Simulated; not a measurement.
Values are calculated unless marked as measured or tabulated.
Fm99+, 1 electrons, occupied as 1s0.5 2s0.5 (fractional occupations, a model configuration). Code: a radial shooting solver on a logarithmic mesh with Libxc functionals. Model: Dirac Kohn-Sham, PBE, spin-unpolarised, spherical densities, finite nucleus; Fermi nuclear charge, rms radius 5.89 fm (estimated from 0.836 A^(1/3) + 0.57 fm).

Normalised radial functions P(r) = r R(r) (large component), r in bohr:

r           1s1/2   2p1/2    2s1/2
0.0009576  3.4227  0.3239   1.5113
0.001151   3.8129  0.3789   1.6736
0.001384   4.2300  0.4442   1.8430
0.001663   4.6697  0.5223   2.0156
0.001999   5.1253  0.6158   2.1859
0.002403   5.5866  0.7283   2.3461
0.002911   6.0586  0.8704   2.4910
0.0035     6.4821  1.0351   2.5939
0.004207   6.8530  1.2330   2.6436
0.005056   7.1420  1.4693   2.6183
0.006078   7.3164  1.7491   2.4931
0.007306   7.3419  2.0757   2.2415
0.008781   7.1871  2.4492   1.8382
0.01056    6.8290  2.8647   1.2638
0.01269    6.2606  3.3088   0.5120
0.01537    5.4609  3.7764  -0.4445
0.01848    4.5428  4.1891  -1.4777
0.02221    3.5496  4.5145  -2.5392
0.0267     2.5724  4.6915  -3.5080
0.03209    1.7030  4.6603  -4.2412
0.03858    1.0113  4.3792  -4.6031
0.04637    0.5269  3.8444  -4.5093
0.05574    0.2346  3.1068  -3.9691
0.067      0.0865  2.2710  -3.1044
0.08118    0.0240  1.4383  -2.0798
0.09758    0.0053  0.7985  -1.2057
0.1173     0.0008  0.3708  -0.5800
0.141      0.0001  0.1389  -0.2236
0.1695     0.0000  0.0402  -0.0662

1s1/2: eigenvalue -160684 eV, 0 radial nodes, <r> = 0.0119 bohr, 90 % of the charge inside 0.0222 bohr. 2p1/2 (empty): eigenvalue -41700 eV, 0 radial nodes, <r> = 0.0369 bohr, 90 % of the charge inside 0.0631 bohr. 2s1/2: eigenvalue -41699 eV, 1 radial node at r = 0.0141 bohr, <r> = 0.0470 bohr, 90 % of the charge inside 0.0747 bohr.

The calculation behind this took 0.04 s on one thread (processor not recorded).
